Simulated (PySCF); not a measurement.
Calibrating a computed adiabatic ionisation energy

Energies: ωB97X-D3(BJ)/ma-def2-TZVP (PySCF, density fitting, integration grid level 2) on PBE0-D3(BJ)/def2-SVP structures. The prefix ma- adds one diffuse s and one diffuse p function on all atoms but H. Zero-point energies come from unscaled PBE0-D3(BJ)/def2-SVP harmonic frequencies.

| molecule | computed / eV | measured / eV |
| --- | --- | --- |
| benzenethiol, `Sc1ccccc1` (C6H6S) | 8.25 | 8.30 |
| dimethylphosphine, `CPC` (C2H7P) | 8.28 | 8.47 |
| tetrahydrothiophene, `C1CCSC1` (C4H8S) | 8.34 | 8.38 |
| tert-butylphosphine, `CC(C)(C)P` (C4H11P) | 8.58 | 8.90 |
| dimethyl sulfoxide, `CS(C)=O` (C2H6OS) | 8.76 | 9.10 |
| ethenethione, `C=C=S` (C2H2S) | 8.89 | ? |
| 2-propanethiol, `CC(C)S` (C3H8S) | 9.11 | 9.15 |
| ethanethiol, `CCS` (C2H6S) | 9.27 | 9.31 |
| `O=S1(=O)C=CCC1` (C4H6O2S) | 10.01 | 10.00 |

**Question.** Fit a straight line to the complete rows and predict the measured value of ethenethione, `C=C=S` (C2H2S).

**Answer.** measured = 0.920 + 0.91·computed (8 points, rms 0.12 eV, correlation 0.975). At 8.89 this gives 9.01 eV; the measured value is 8.77 eV, so the fit is off by 0.24.

Measured values: NIST Chemistry WebBook, evaluated or the median of agreeing entries.

Notes. 2,3-dihydrothiophene 1,1-dioxide: O1 and O3 are equivalent in the parent, but the relaxed radical cation is symmetry-broken, which is often an artefact of the method; its spin populations, distances and adiabatic value belong to that structure.

(ethenethione) Structures, frequencies and single points took 52 s of wall time on 1 thread of Arm Neoverse V2 (shared host), launched as `OMP_NUM_THREADS=1 python redox_run.py task.json out`.
